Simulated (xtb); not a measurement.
Intended: H$_{6}$OSi$_{2}$, charge -1, doublet, geometry from GFN2-xTB (a state made from the parent by changing its charge; the spin is typed, not shown lowest), atoms displaced at random by about 0.06 Å a coordinate, GFN2-xTB (xtb).

Input for xtb:
```
$ xtb mol.xyz --gfn 2 --chrg -1 --uhf 1 --opt --alpb bennzene --json

# file mol.xyz
9

Si     1.61726953    -0.28527434     0.01233475
O     -0.14688022     0.02403669    -0.13315691
Si    -1.63850466     0.28670077    -0.05597503
H      1.85557630    -0.77569896    -1.32980405
H      2.12096986     0.95428759     0.37479700
H      1.65400071    -1.30064407     1.14719987
H     -2.36609500    -0.44467831     0.89419451
H     -2.22839249    -0.08046689    -1.49454065
H     -2.06162956     1.72671535     0.19698100
```

It wrote (shortened):

```
   ID    Z sym.   atoms
    1   14 Si     1, 3
    2    8 O      2
    3    1 H      4-9

           -------------------------------------------------
          |                Calculation Setup                |
           -------------------------------------------------

########################################################################
[ERROR] Program stopped due to fatal error
-2- Could not setup defaults
-1- solv_model_loadInternalParam: solvent: 'bennzene' is not parametrized
########################################################################
```

### Question
Diagnose this run.

### Answer
The solvent name is misspelt. The program stops before any SCF cycle: `-1- solv_model_loadInternalParam: solvent: 'bennzene' is not parametrized`. Mend: a solvent from the ALPB list, or none as in the mended run.
```diff
-$ xtb mol.xyz --gfn 2 --chrg -1 --uhf 1 --opt --alpb bennzene --json
+$ xtb mol.xyz --gfn 2 --chrg -1 --uhf 1 --opt --json
```
The mended run converges to -10.79557 Eh.
